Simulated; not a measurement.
`S[SiH2]C1=CC1` + CH₃OH → `COC1=CC1` + `[SiH3]S`  (substitution at a C–Si bond)

Program: an electronic-structure code. Geometries: PBE0-D4/def2-TZVP. ΔE: electronic, gas phase. CBS: MP2 limit from def2 TZ/QZ plus the TZ coupled-cluster correction, frozen cores. This one scheme is used for every species. Functionals use def2-TZVPP. B3LYP here is the variant with VWN-RPA as its local correlation; programs differ in this. One conformer a species, not always the lowest.

`S[SiH2]C1=CC1`:

```xyz
11

S    -2.569   -0.952    0.415
Si   -0.591   -1.353   -0.290
C     0.484    0.115   -0.097
C     1.506    0.719    0.426
C     0.684    1.580   -0.452
H    -2.187   -0.759    1.688
H    -0.773   -1.673   -1.726
H     0.015   -2.501    0.429
H     2.369    0.663    1.069
H     0.021    2.325   -0.014
H     1.041    1.837   -1.449
```

CH₃OH:

Z-matrix (Å, degrees):
```
C
O 1 1.409
H 1 1.097 2 112.4
H 1 1.090 2 107.0 3 -118.5
H 1 1.097 2 112.4 3 123.0
H 2 0.959 1 108.5 3 -61.6
```

`COC1=CC1`:

```xyz
11

C     1.263    1.379   -0.249
O     0.111    1.044    0.514
C    -0.377   -0.145    0.229
C    -0.353   -1.252   -0.434
C    -1.463   -1.061    0.599
H     1.570    2.373    0.070
H     1.025    1.385   -1.316
H     2.066    0.662   -0.060
H     0.056   -1.925   -1.165
H    -1.417   -1.603    1.547
H    -2.482   -0.857    0.264
```

`[SiH3]S`:

Cartesian coordinates in Å:
```
Si -0.044 0.350 -0.393
S 0.945 -1.012 0.924
H -1.080 -0.333 -1.209
H 1.028 0.874 -1.272
H -0.680 1.466 0.352
H -0.169 -1.345 1.597
```

| level | ΔE (kcal/mol) |
| --- | --- |
| PBE0-D4 | 16.2 |
| B3LYP-D4 | 16.4 |

Problem. What does CCSD(T)/CBS give? (An estimate is asked.)

Solution. The program gave: +19.2 kcal/mol. The listed levels differ from it by -3.0, -2.8 kcal/mol.

Largest T1 diagnostic among the species: 0.012.

The D4 term adds +0.9 kcal/mol with B3LYP and +0.6 kcal/mol with PBE0; it sums over pairs of atoms, weighted by their polarisabilities, and B3LYP, whose exchange is more repulsive, gets the larger term. From PBE to PBE0 (25 % exact exchange), in def2-TZVPP and without D4, ΔE moves by +1.1 kcal/mol.

CCSD(T)/CBS has its own doubt, a few kJ/mol and more with outer-core shells, so smaller differences from it don't rank the levels.

Wall times of runs on species here (6 to 11 atoms): PBE0-D4/def2-TZVPP single point (4 runs), 1.1 to 2.4 s each on 2 to 4 threads; B3LYP-D4/def2-TZVPP single point (4 runs), 1.6 to 3.6 s each on 2 to 4 threads; PBE0-D4/def2-TZVP relaxation (4 runs), 6 to 17 s each on 2 to 4 threads; CCSD(T)/def2-TZVPP single point (4 runs), 6.5 s to 1.9 min each on 2 to 4 threads; PBE0-D4/def2-TZVP vibrational analysis (2 runs), 28 to 29 s each on 2 threads. They ran on AMD EPYC 9R45 or Arm Neoverse V1 (where recorded). Some hosts were shared, so the times are rough. The program was a development build.
